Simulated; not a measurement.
Question: Mt, 109 electrons, occupied as [Rn] 5f14 6d6 7s2 7d1 (a chosen configuration; the ground configuration is not known). Calculated with a radial shooting solver on a logarithmic mesh with Libxc functionals: scalar-relativistic Kohn-Sham, PBE, spin-polarised, spherical densities, finite nucleus; open shells are filled with parallel spins first (spin-orbit coupling, left out, can overturn this in heavy ions); Fermi nuclear charge, rms radius 6.02 fm (estimated from 0.836 A^(1/3) + 0.57 fm). Some entries of the table are withheld. Estimate them.

orbital  occ.  eigenvalue (eV)  r(max) (bohr)  <1/r> (bohr^-1)
1s down     1        -178477.3       0.005670            174.5
1s up       1        -178477.3       0.005670            174.5
2s up       1        -35850.30        0.03618            41.22
2s down     1        -35850.18        0.03618            41.22
2p up       3        -27461.54        0.03305            30.22
2p down     3        -27461.43        0.03305            30.22
3s up       1        -9534.500         0.1043            14.79
3s down     1        -9534.457         0.1043            14.79
3p up       3        -7286.614         0.1119            11.81
3p down     3        -7286.569         0.1119            11.81
3d up       5        -5839.330        0.09254            10.68
3d down     5        -5839.247        0.09254            10.68
4s up       1        -2680.258         0.2311            6.478
4s down     1        -2680.160         0.2311            6.478
4p up       3        -1951.939         0.2564            5.346
4p down     3        -1951.852         0.2564            5.346
4d up       5        -1400.745         0.2590            4.793
4d down     5        -1400.640         0.2590            4.793
4f up       7        -877.1893         0.2189            4.439
4f down     7        -877.0888         0.2189            4.440
5s up       1        -676.2044         0.4625            3.054
5s down     1        -675.9630         0.4625            3.053
5p up       3        -436.1140         0.5265            2.522
5p down     3        -435.9066         0.5266            2.522
5d up       5        -238.4517         0.5807            2.145
5d down     5        -238.2515         0.5808            2.145
6s up       1        -119.5524         0.9323            1.355
6s down     1        -118.5689         0.9301            1.363
6p up       3         -58.4356          1.135            1.038
5f up       7         -57.3203         0.6542            1.677
5f down     7         -56.8683         0.6539            1.684
6p down     3         -56.5604          1.129            1.048
7s up       1              (1)          2.192           0.5081
6d up       5         -13.1258          1.519           0.6888
7s down     1              (2)          2.229           0.4907
6d down     1         -10.7659          1.512           0.6811
7p up       0          -4.7281          3.111              (3)
7p down     0          -3.8857          3.258              (4)
7d up       1          -0.8021          9.061           0.1178

Answer: 
(1) 7s up eigenvalue (eV): -14.0690
(2) 7s down eigenvalue (eV): -12.2279
(3) 7p up <1/r> (bohr^-1): 0.3334
(4) 7p down <1/r> (bohr^-1): 0.3113

Time and hardware: the run behind this needed 0.5 s of wall time on one thread of Arm Neoverse V2. The host was shared, so the time is rough.
